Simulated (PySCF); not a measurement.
# Checking a proposed structure

A compound C$_{6}$H$_{14}$NOP gives the data below (simulated from a calculation) and was assigned the structure `CN(C)P1CCOCC1`.

¹³C{¹H} NMR (computed): δ 67.7 (CH2, 2C), 33.5 (CH2, 2C), 33.2 (CH3), 20.1 (CH3).

¹H NMR (600 MHz, computed): δ 4.25 (m, 2H), 4.18 (m, 2H), 3.10 (m, 3H), 1.56 (m, 2H), 1.42 (m, 2H), 1.25 (m, 3H).

PySCF 2.14 calculation with GFN2-xTB geometry and GIAO PBE0/pcSseg-1 shieldings; single conformer, equivalent nuclei averaged, non-relativistic, gas phase.

References, each an isolated molecule treated in the same way: ¹H and ¹³C against TMS.

**Question.** Compare with the shifts computed for the proposed structure, pairing carbons in order of shift.

**Answer.** Mapped SMILES: `[CH3:1][N:2]([CH3:3])[P:4]1[CH2:5][CH2:6][O:7][CH2:8][CH2:9]1`. Hydrogens are named by the atom that carries them.

| atom | computed for proposal | given list | difference |
| --- | --- | --- | --- |
| C6 | 68.1 | 67.7 | +0.4 |
| C8 | 68.1 | 67.7 | +0.4 |
| C1 | 41.3 | 33.5 | +7.8 |
| C3 | 41.3 | 33.5 | +7.8 |
| C5 | 35.7 | 33.2 | +2.5 |
| C9 | 35.7 | 20.1 | +15.6 |

The rms difference is 7.9 ppm and the largest +15.6 ppm at C9 (sp3 CH2 bonded to P). The proposal also would give 3 carbon signals, not 4. The carbon types in order of shift don't match either: CH2, CH2, CH3, CH3, CH2, CH2 for the proposal against CH2, CH2, CH2, CH2, CH3, CH3 in the data. The proposal doesn't fit.

**Question.** Which isomer fits?

**Answer.** SMILES CN=P1(C)CCOCC1.

- δC 67.7: sp3 CH2 bonded to O; pulled downfield by the heteroatom.
- δC 33.2: methyl carbon bonded to N; pulled downfield by the heteroatom.
- δH 4.25, 4.18: hydrogen on an sp3 CH2 bonded to O; its carbon carries O, an electronegative neighbour.
- δH 3.10: hydrogen on a methyl carbon bonded to N; its carbon carries N, which withdraws density.

The shifts were computed for this structure.

Splittings by ³¹P in the carbon and heteronuclear signals aren't shown, as no couplings were computed. Shifts are as computed. Against solution values, carbons near 30 ppm lie about +3 ppm off and those near 130 ppm about +5 ppm. Of 1211 compounds with measured shifts, 218 miss one by over three times the rms of a fit or turn the order of signals round; such compounds aren't used in these exercises. No couplings were computed; multiplicities are counted from neighbouring protons, with m where these are inequivalent, close in shift, in a saturated or five-membered ring or joined by F or P, and br s for small geminal =CH2 splittings.

Of two timed runs behind this (PBE0/pcSseg-1 NMR shielding; inputs of 23 atoms), the shorter took 49 s of wall time and the longer 1.7 min, on one thread of Arm Neoverse V1 (where recorded). Some hosts were shared, so the times are rough.
